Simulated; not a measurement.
`O=CO[SiH2][SiH2]O` and `O=CO[SiH2][SiH3]` differ in one atom or group.

PBE0-D4/def2-TZVP geometries, multiplicity 1. Each molecule was computed in one conformer, which needn't be the lowest.

```
                                          property  `O=CO[SiH2][SiH2]O`
               LUMO energy (B3LYP/def2-TZVPP) / eV                -1.01
                HOMO energy (PBE0/def2-TZVPP) / eV                -7.95
             HOMO–LUMO gap (B3LYP/def2-TZVPP) / eV                 6.75
size of the dipole moment (ωB97M-V/def2-TZVPP) / D                 2.31
              HOMO–LUMO gap (PBE0/def2-TZVPP) / eV                 7.23
             HOMO energy (ωB97M-V/def2-TZVPP) / eV               -10.03
```

Task: Give the same properties after the change, and the shifts. (Estimate.)

Result: Computed: 
```
                                          property  `O=CO[SiH2][SiH3]`  shift
               LUMO energy (B3LYP/def2-TZVPP) / eV               -0.83   0.18
                HOMO energy (PBE0/def2-TZVPP) / eV               -8.29  -0.34
             HOMO–LUMO gap (B3LYP/def2-TZVPP) / eV                7.26   0.51
size of the dipole moment (ωB97M-V/def2-TZVPP) / D                1.30  -1.01
              HOMO–LUMO gap (PBE0/def2-TZVPP) / eV                7.69   0.46
             HOMO energy (ωB97M-V/def2-TZVPP) / eV              -10.36  -0.33
```

With PBE0 the HOMO falls by 0.34 eV and the LUMO rises by 0.12 eV, so the gap widens by about 0.46 eV. PBE moves the HOMO by -0.24 eV and ωB97M-V by -0.33 eV. Dipoles are sizes alone; their direction can turn.

B3LYP here is the variant with VWN-RPA as its local correlation; programs differ in this.

Positive LUMOs are unbound, so they and the gaps depend on the basis.

Wall times of runs on species here (11 to 12 atoms): PBE0-D4/def2-TZVPP single point (2 runs), 2.1 to 3.3 s each on 2 to 4 threads, plus one NVIDIA H100 GPU for one of the runs; PBE0-D4/def2-TZVP vibrational analysis, 2.7 min on 4 threads. They ran on AMD EPYC 7R13 or Arm Neoverse V1. The hosts and some GPUs were shared with other jobs. The program was a development build.
